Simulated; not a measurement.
Reactions of C$_{3}$H$_{5}$BF$_{2}$ (`C=CCB(F)F`).

Gas-phase electronic energies from the program, PBE0-D4/def2-TZVP geometries. CBS: MP2 limit from def2 TZ/QZ plus the TZ coupled-cluster correction, frozen cores. This one scheme is used for every species. Functionals use def2-TZVPP. def2 core potentials past Kr. For Br, In outer-core shells are correlated without core-valence functions, which leaves a few kJ/mol of doubt a bond. Scalar relativity is left out up to krypton. One conformer a species, not always the lowest.

```tsv
reaction	B2PLYP (eV)	CCSD(T)/CBS(def2) (eV)
`C=CCB(F)F` + `[OH][InH2]` → `C=C[O][InH2]` + `CB(F)F`	0.05	0.12
`C=CCB(F)F` + silanol → `C=CCO[SiH3]` + `FBF`	0.94	0.97
`C=CCB(F)F` + `CON` → `COB(F)F` + `C=CCN`	-2.69	-2.70
`C=CCB(F)F` + ethane → `CCB(F)F` + propene	0.00	0.00
`C=CCB(F)F` + `FB(F)C1CO1` → `FB(F)B(F)F` + `C=CCC1CO1`	0.74	0.71
`C=CCB(F)F` + HBr → `C=CCBr` + `FBF`	0.54	0.57
`C=CCB(F)F` + NH₃ → `NB(F)F` + propene	-1.15	-1.08
`C=CCB(F)F` + ethanol → `CCOB(F)F` + propene	-1.36	-1.31
`C=CCB(F)F` + HBr → `FB(F)Br` + propene	-0.61	-0.58
`C=CCB(F)F` + orthosilicic acid → `C=CO[Si](O)(O)O` + `CB(F)F`	0.27	0.32
```

Largest T1 diagnostic: 0.017, for `[OH][InH2]`.

Wall times of runs on species here: PBE0-D4/def2-TZVP vibrational analysis (22 runs), 3.5 s to 4.2 min each. They ran on 2 to 4 threads of various AMD EPYC, Arm Neoverse and Intel Xeon processors (where recorded), plus one NVIDIA H100 GPU for one of the runs. Some shared hosts and GPUs; development build.
